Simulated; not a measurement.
The numbers below are computed, except where a source is named.
Db+, 104 electrons, occupied as [Hg] 5f14 6p5.5 6d2 7s2 7d0.5 (fractional occupations, a model configuration). Code: a radial shooting solver on a logarithmic mesh with Libxc functionals. Model: scalar-relativistic Kohn-Sham, LDA (Slater exchange, VWN5 correlation), spin-polarised, spherical densities, finite nucleus; open shells are filled with parallel spins first (spin-orbit coupling, left out, can overturn this in heavy ions); Fermi nuclear charge, rms radius 5.96 fm (estimated from 0.836 A^(1/3) + 0.57 fm).

Unscreened Slater integrals over Kohn-Sham orbitals (hartree). They are taken over the spin-up orbitals. Empty in this configuration: 7p.

integral       value
F0(7d,7d)    0.12900
F2(7d,7d)   0.070158
F4(7d,7d)   0.047340
F0(7d,6d)    0.16518
F2(7d,6d)   0.032766
F4(7d,6d)   0.013843
G0(7d,6d)  0.0075610
G2(7d,6d)  0.0096220
G4(7d,6d)  0.0077901
F0(7d,7s)    0.16126
G2(7d,7s)  0.0091778
F0(7d,5f)    0.17301
F2(7d,5f)   0.014069
F4(7d,5f)  0.0057209
G1(7d,5f)  0.0043790
G3(7d,5f)  0.0038662
G5(7d,5f)  0.0030903
F0(7d,7p)    0.15481
F2(7d,7p)   0.059894
G1(7d,7p)   0.044067
G3(7d,7p)   0.029092
F0(6d,6d)    0.42120
F2(6d,6d)    0.22250
F4(6d,6d)    0.14761
F0(6d,7s)    0.35917
G2(6d,7s)    0.13803
F0(6d,5f)    0.52975
F2(6d,5f)    0.15420
F4(6d,5f)   0.076968
G1(6d,5f)   0.066088
G3(6d,5f)   0.053791
G5(6d,5f)   0.041754
F0(6d,7p)    0.27937
F2(6d,7p)    0.10685
G1(6d,7p)   0.063458
G3(6d,7p)   0.048067
F0(7s,7s)    0.32552
F0(7s,5f)    0.41311
G3(7s,5f)   0.020684
F0(7s,7p)    0.26547
G1(7s,7p)    0.13892
F0(5f,5f)     1.0119
F2(5f,5f)    0.50690
F4(5f,5f)    0.33365
F6(5f,5f)    0.24614
F0(5f,7p)    0.30422
F2(5f,7p)   0.044820
G2(5f,7p)   0.011256
G4(5f,7p)   0.010073
F0(7p,7p)    0.23358
F2(7p,7p)    0.12760

Derived for the open shells (J is the average intra-shell exchange parameter used in DFT+U). 6d: Racah B = F2/49 - 5 F4/441 = 0.002867 hartree, C = 35 F4/441 = 0.01171 hartree, C/B = 4.09, F4/F2 = 0.663, J = (F2 + F4)/14 = 0.02644 hartree. 7d: Racah B = F2/49 - 5 F4/441 = 0.0008951 hartree, C = 35 F4/441 = 0.003757 hartree, C/B = 4.20, F4/F2 = 0.675, J = (F2 + F4)/14 = 0.008393 hartree.

Cost: the calculation behind this took 0.51 s of wall time on one thread (processor not recorded).
